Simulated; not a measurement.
A made-up structure of C₂H₃AlB, doublet:

```csv
atom,x (Å),y (Å),z (Å)
Al1,-1.0887,0.9375,-0.2310
C2,1.2799,-1.0738,0.1265
C3,0.8374,-0.9823,1.5130
B4,0.1158,-0.2321,0.7016
H5,-0.6401,2.4374,-0.4341
H6,-2.3966,0.3017,-0.8450
H7,1.8304,-1.3566,-0.7341
```

It is relaxed with PBE-D4/def2-SVP and then PBE0-D4/def2-TZVP. Atoms count as bonded within 1.22 times the sum of their covalent radii (H–H: 0.88 Å). The end point is not checked to be a true minimum.

**Question.** Does its bonding change? (A judgement: the text doesn't fix the answer.)

**Answer.** By the calculation: No: no bond forms or breaks.

Where it ends: The first stage lowers the energy by 1.36 eV in 6 steps. It ends as C₂H₃AlB ([AlH2][B]1[C][CH]1):
```xyz
7
angstrom
Al -1.2105 1.0520 -0.3041
C 1.3944 -1.1876 0.2243
C 0.9758 -1.0828 1.4571
B 0.2023 -0.2602 0.4865
H -0.8825 2.6011 -0.4200
H -2.6050 0.5016 -0.8265
H 2.0635 -1.5923 -0.5204
```

Labels in which every atom is bracketed show which atoms are joined, not bond orders.

For scale, one of the runs: PBE0-D4/def2-TZVP relaxation, 148 basis functions, launched by `dft run in.yaml --threads 2 --pin off --events-out ev --progress --plain --max-ram 4352MiB`. Hardware: 2 CPU threads of an Arm Neoverse V1, shared host. Wall time about 27 s.
